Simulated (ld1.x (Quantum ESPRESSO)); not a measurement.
astatine: RRKJ pseudisation with PBE, non-relativistic reference atom.

```json
{
 "Element": "At",
 "Generator": "ld1.x (Quantum ESPRESSO) 7.5",
 "Type": "norm-conserving RRKJ (Kleinman–Bylander form)",
 "Functional": "PBE",
 "Relativity": "non-relativistic",
 "Frozen core": "[Xe] 4f14 5d10",
 "Valence charge": "7",
 "Reference configuration": "6s2 6p5",
 "Partial waves": "6s (bound): rc 1.60 bohr; 6p (bound): rc 2.35 bohr",
 "Local potential": "all-electron potential smoothed inside 1.35 bohr (lloc = -2)",
 "Core correction": "none"
}
```

All-electron outer shells of the reference configuration (PBE, non-relativistic, ld1.x):

| shell | level (eV) | outermost node (bohr) | outermost maximum (bohr) |
| --- | --- | --- | --- |
| 5p | -109.59 | 0.48 | 0.86 |
| 5d | -44.65 | 0.49 | 0.96 |
| 6s | -15.01 | 1.04 | 1.93 |
| 6p | -6.80 | 1.12 | 2.24 |

Does the generator finish with these settings?

No. ld1.x (Quantum ESPRESSO) 7.5 stopped with "compute_chi: n is too large": the Bessel-function wave could not be built (negative determinant in compute_phi), and the routine for χ then failed on it.

Time and hardware: the run behind this lasted 0.66 s of wall time on one thread (processor not recorded).
